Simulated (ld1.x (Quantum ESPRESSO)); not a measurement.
# PBE TM dataset for Rh (Z = 45), non-relativistic all-electron reference.

Rh (Z = 45), norm-conserving Troullier–Martins (Kleinman–Bylander form), made with ld1.x (Quantum ESPRESSO) 7.5 (PBE, non-relativistic). Core [Ar] 3d10 4s2, reference 4p6 4d9 5s0 5p0. Waves: 4p (bound): rc 1.70 bohr; 4d (bound): rc 1.45 bohr; 5s (bound, empty): rc 3.05 bohr. Local part: the s channel. Core correction: none.

What the tests gave:

```json
{
 "Cutoffs needed": "60 Ry and 80 Ry (the cutoffs (Ry, on a coarse ladder) from which the occupation-weighted sum of valence levels, in a spherical-Bessel basis at the reference potential, stays within 10 and 1 mRy of its value at 400 Ry)",
 "Ghost test": "no extra level below or beside the all-electron valence levels (p, d, s, f tested) (spherical-Bessel basis up to 400 Ry, 20 bohr box)",
 "Largest excitation error": "-844 meV (all-electron minus pseudo) for 4p6 4d6 5s0 5p0, out of 7 test configurations"
}
```

Generation and tests took about 2.1 s on one core of a shared server CPU.
